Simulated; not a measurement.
The numbers below are computed, except where a source is named.
Tb12+, 53 electrons, occupied as [Kr] 4d10 4f(5/2: 4, 7/2: 0) 5s2 5p(1/2: 1, 3/2: 0) (not the ground configuration). Level of theory: Dirac Kohn-Sham, relativistic LDA (MacDonald-Vosko exchange, VWN5 correlation), spin-unpolarised, spherical densities, finite nucleus; Fermi nuclear charge, rms radius 5.06 fm (a radial shooting solver on a logarithmic mesh with Libxc functionals).

Unscreened Slater integrals over Kohn-Sham orbitals (hartree). Large and small components are both included. Empty in this configuration: 4f7/2.

integral            value
F0(5p1/2,5p1/2)   0.76428
F0(5p1/2,4f5/2)   0.91325
G2(5p1/2,4f5/2)   0.13412
F0(5p1/2,5s1/2)   0.78270
G1(5p1/2,5s1/2)   0.54330
F0(5p1/2,4d5/2)   0.92796
G3(5p1/2,4d5/2)  0.094234
F0(5p1/2,4f7/2)   0.91206
G4(5p1/2,4f7/2)   0.11600
F0(4f5/2,4f5/2)    1.3913
F2(4f5/2,4f5/2)   0.69854
F4(4f5/2,4f5/2)   0.44650
F0(4f5/2,5s1/2)   0.94900
G3(4f5/2,5s1/2)   0.14075
F0(4f5/2,4d5/2)    1.4334
F2(4f5/2,4d5/2)   0.71272
F4(4f5/2,4d5/2)   0.46159
G1(4f5/2,4d5/2)   0.82279
G3(4f5/2,4d5/2)   0.53047
G5(4f5/2,4d5/2)   0.37904
F0(4f5/2,4f7/2)    1.3866
F2(4f5/2,4f7/2)   0.69653
F4(4f5/2,4f7/2)   0.44527
G2(4f5/2,4f7/2)   0.69456
G4(4f5/2,4f7/2)   0.44407
G6(4f5/2,4f7/2)   0.32196
F0(5s1/2,5s1/2)   0.80307
F0(5s1/2,4d5/2)   0.96522
G2(5s1/2,4d5/2)   0.11271
F0(5s1/2,4f7/2)   0.94770
G3(5s1/2,4f7/2)   0.14240
F0(4d5/2,4d5/2)    1.4925
F2(4d5/2,4d5/2)   0.76148
F4(4d5/2,4d5/2)   0.51178
F0(4d5/2,4f7/2)    1.4285
F2(4d5/2,4f7/2)   0.71093
F4(4d5/2,4f7/2)   0.46062
G1(4d5/2,4f7/2)   0.82299
G3(4d5/2,4f7/2)   0.53043
G5(4d5/2,4f7/2)   0.37898
F0(4f7/2,4f7/2)    1.3821
F2(4f7/2,4f7/2)   0.69457
F4(4f7/2,4f7/2)   0.44409
F6(4f7/2,4f7/2)   0.32197

The run behind this took 0.13 s of wall time on one thread (processor not recorded).
